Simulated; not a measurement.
Input:
A basis named .json is the Basis Set Exchange file of that set.

Input:
```yaml
crystal:
  periodic: [false, false, false]
  atoms:
    - {symbol: Be, position_ang: [-0.28147422, 0.00597278, 0.16614737]}
    - {symbol: H, position_ang: [0.98409984, -0.59325155, 0.40208507]}
    - {symbol: H, position_ang: [0.14179705, 0.56936044, -1.06667454]}
basis:
  gaussian:
    orbitals: def2-TZVPP
    fitting: {mean_field: def2-universal-jkfit, correlation: def2-TZVPP-RIFIT.json}
total_charge: 1
magnetization: {spin_polarized: true, initial_magnetization: 1}
correlation: {method: mp2, electrons: outside_noble_gas}
```

Problem. Which total energy does the run end on?

Solution. -15.40202 Eh (RI-MP2/def2-TZVPP). The basis has 47 functions.
